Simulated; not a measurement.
`N[SiH](O)N[SiH3]` + `C=N` → `C=N[SiH](N)O` + `N[SiH3]`  (ligand exchange at the Si–N bond)

Program: an electronic-structure code. Geometries: PBE0-D4/def2-TZVP. ΔE: electronic, gas phase. CCSD(T)/CBS adds triple-zeta CCSD(T) − MP2 to the extrapolated MP2 energy (def2 sets, frozen cores). This one scheme is used for every species. Functionals use def2-TZVPP. Each species was taken in one conformer, which may not be the lowest.

Is it downhill or uphill in electronic energy at CCSD(T)/CBS, and by how much? (An estimate is asked.)

The program gave: Uphill: ΔE = +31.1 kJ/mol.

What do these levels give: r2SCAN, HF/def2-TZVPP, CCSD/def2-TZVPP, HF/def2-QZVPP, SCS-MP2/def2-QZVPP, CCSD/CBS(def2)? (An estimate is asked.)

The program gave: r2SCAN 27.2, HF/def2-TZVPP 24.9, CCSD/def2-TZVPP 32.2, HF/def2-QZVPP 24.8, SCS-MP2/def2-QZVPP 29.6, CCSD/CBS(def2) 30.6 kJ/mol.

Largest T1 diagnostic among the species: 0.012.

In def2-TZVPP, CCSD(T) changes the Hartree–Fock value by +7.8 kJ/mol (the triples alone add +0.5 kJ/mol) and MP2 changes it by +5.5 kJ/mol. The D4 term adds +4.5 kJ/mol with B3LYP and +2.6 kJ/mol with PBE0; it sums over pairs of atoms, weighted by their polarisabilities, and B3LYP, whose exchange is more repulsive, gets the larger term.

B3LYP here is the variant with VWN-RPA as its local correlation; programs differ in this.

Wall-clock times of runs on species here (5 to 13 atoms): PBE0-D4/def2-TZVPP single point (4 runs), 0.6 to 3.4 s each; CCSD(T)/def2-TZVPP single point (4 runs), 2.5 s to 3.3 min each. They ran on 2 to 4 threads of various AMD EPYC, Arm Neoverse and Intel Xeon processors (where recorded). Some hosts were shared with other jobs. The program was a development build.
